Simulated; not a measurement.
One start relaxed at several levels (unnamed code in def2-TZVP; PBE unrestricted, r2SCAN unrestricted, B3LYP (VWN5) unrestricted, PBE0 unrestricted): FeS, multiplicity 1.

```xyz
2

Fe    -0.0014     0.0107    -1.0336
S      0.0014    -0.0107     1.0336
```
Charge 0, spin multiplicity 1.

Bonds are judged by distance (1.2 times the sum of covalent radii, 1.32 for bridging hydrogen, 1.5 where pieces are held stiffly; atoms across a flat four-ring of two O, N, S or halogen bridges, and doubly bridged s-block atoms, are not joined).

The multiplicity alone is fixed; the levels may sit in different spatial states. CCSD(T) was run as well and is left out as doubtful (T1 = 0.127).

| level | first stationary point | lowering from it (kcal/mol) | final structure | point group | Fe–S bonds (Å) | lowest mode (cm⁻¹) | rough cost (core-s, shared machine) |
|---|---|---|---|---|---|---|---|
| PBE | minimum | 0.0 | same bonds | C∞v | 1.958 | 551 | 200 |
| r2SCAN | minimum | 0.0 | same bonds | C∞v | 1.957 | 561 | 300 |
| B3LYP (VWN5) | minimum | 0.0 | same bonds | C∞v | 1.975 | 530 | 300 |
| PBE0 | minimum | 0.0 | same bonds | C∞v | 1.996 | 536 | 300 |

PBE: At this level the state lies 23.6 kcal/mol above the end found at multiplicity 5.
PBE: With <S²> = 1.61, this M_S = 0 solution mixes singlet and higher spin states and is not a pure singlet.
r2SCAN: At this level the state lies 25.5 kcal/mol above the end found at multiplicity 5.
r2SCAN: With <S²> = 1.69, this M_S = 0 solution mixes singlet and higher spin states and is not a pure singlet.
B3LYP (VWN5): At this level the state lies 31.1 kcal/mol above the end found at multiplicity 5.
B3LYP (VWN5): With <S²> = 1.70, this M_S = 0 solution mixes singlet and higher spin states and is not a pure singlet.
PBE0: At this level the state lies 35.9 kcal/mol above the end found at multiplicity 5.
PBE0: With <S²> = 2.03, this M_S = 0 solution mixes singlet and higher spin states and is not a pure singlet.
